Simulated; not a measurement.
Results of a calculation; reference values are marked as such.
N, configuration [He] 2s2 2p3 (the NIST ground configuration).

Level of theory: scalar-relativistic Kohn-Sham, LDA (Slater exchange, Perdew-Wang correlation), spin-unpolarised, spherical densities, finite nucleus; Fermi nuclear charge, rms radius 2.5582 fm (a radial shooting solver on a logarithmic mesh with Libxc functionals).

Energy parts (eV):
total: -1470.900
kinetic: 1464.510
electron-nucleus: -3470.644
Hartree: 702.377
exchange-correlation: -167.142

Orbitals (lengths in bohr, moments of r in powers of bohr; <r^-3> diverges for s and p1/2; r(90%) holds 90 % of the orbital's charge):
orbital,occ.,eigenvalue (eV),<r^-3>,<r^2>,r(90%)
1s,2,-381.5094,-,0.07234,0.415
2s,2,-18.4211,-,2.148,2.14
2p,3,-7.2393,3.156,2.905,2.60
3s,0,-0.1496,-,105.8,15.5

The highest occupied level is 2p at -7.239 eV. For comparison, the ionisation energy in NIST's Atomic Spectra Database is 14.534 eV (measured). In exact Kohn-Sham theory the highest level is minus the ionisation energy, but local and semilocal functionals leave it too shallow, through self-interaction and a potential that decays too fast; potentials with the right tail come closer. The density falls to 0.001 e/bohr^3 at r = 3.48 bohr. The electron density at the nucleus is 208.3 e/bohr^3 (large components only).

Beside tabulated values, note that spin-unpolarised runs miss the spin-polarisation part of the exchange energy of open shells.

Run time: the run behind this took 0.05 s of wall time on one thread (processor not recorded).
